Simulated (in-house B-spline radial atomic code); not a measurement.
The outermost shell (largest non-relativistic mean radius) with and without relativity; Dirac values are averaged over j. Computed with a radial B-spline atomic code at the basis-set limit: non-relativistic Hartree-Fock and Dirac-Hartree-Fock, averages of the configuration (point nuclei without relativity, finite nuclei with it).

For ions that NIST doesn't list, the configuration is carried over from the isoelectronic series.

```json
{"ion": "O4+", "configuration": "[He] 2s2", "outermost shell": "2s", "radius non-relativistic (bohr)": "0.93594", "radius Dirac (bohr)": "0.93503", "radius change (%)": "-0.097072", "level non-relativistic (eV)": "-111.314", "level Dirac (eV)": "-111.41", "spin-orbit splitting (eV)": "-"}
{"ion": "Sc4+", "configuration": "[Ne] 3s2 3p5", "outermost shell": "3p", "radius non-relativistic (bohr)": "1.0962", "radius Dirac (bohr)": "1.0945", "radius change (%)": "-0.15372", "level non-relativistic (eV)": "-92.640", "level Dirac (eV)": "-92.701", "spin-orbit splitting (eV)": "0.60697"}
{"ion": "Nb4+", "configuration": "[Kr] 4d1", "outermost shell": "4d", "radius non-relativistic (bohr)": "1.6013", "radius Dirac (bohr)": "1.6147", "radius change (%)": "0.84057", "level non-relativistic (eV)": "-50.367", "level Dirac (eV)": "-49.782", "spin-orbit splitting (eV)": "0.22621"}
{"ion": "Ag4+", "configuration": "[Kr] 4d7", "outermost shell": "4d", "radius non-relativistic (bohr)": "1.1881", "radius Dirac (bohr)": "1.1958", "radius change (%)": "0.64884", "level non-relativistic (eV)": "-69.074", "level Dirac (eV)": "-68.264", "spin-orbit splitting (eV)": "0.73777"}
{"ion": "Os4+", "configuration": "[Xe] 4f14 5d4", "outermost shell": "5d", "radius non-relativistic (bohr)": "1.514", "radius Dirac (bohr)": "1.5337", "radius change (%)": "1.3045", "level non-relativistic (eV)": "-56.011", "level Dirac (eV)": "-54.553", "spin-orbit splitting (eV)": "1.2944"}
{"ion": "Hg4+", "configuration": "[Xe] 4f14 5d8", "outermost shell": "5d", "radius non-relativistic (bohr)": "1.3175", "radius Dirac (bohr)": "1.3317", "radius change (%)": "1.0774", "level non-relativistic (eV)": "-66.319", "level Dirac (eV)": "-64.615", "spin-orbit splitting (eV)": "2.2611"}
{"ion": "Bi4+", "configuration": "[Xe] 4f14 5d10 6s1", "outermost shell": "6s", "radius non-relativistic (bohr)": "2.2112", "radius Dirac (bohr)": "1.991", "radius change (%)": "-9.9565", "level non-relativistic (eV)": "-48.544", "level Dirac (eV)": "-54.524", "spin-orbit splitting (eV)": "-"}
{"ion": "U4+", "configuration": "[Rn] 5f2", "outermost shell": "6p", "radius non-relativistic (bohr)": "1.8063", "radius Dirac (bohr)": "1.7257", "radius change (%)": "-4.4631", "level non-relativistic (eV)": "-61.837", "level Dirac (eV)": "-64.694", "spin-orbit splitting (eV)": "10.684"}
{"ion": "Fl4+", "configuration": "[Rn] 5f14 6d9 7s1", "outermost shell": "7s", "radius non-relativistic (bohr)": "2.5", "radius Dirac (bohr)": "1.9739", "radius change (%)": "-21.045", "level non-relativistic (eV)": "-43.087", "level Dirac (eV)": "-57.021", "spin-orbit splitting (eV)": "-"}
```

Cost: 18 timed runs behind this took 0.02 to 2.7 s of wall time each (median 0.23 s), on one thread (processor not recorded).
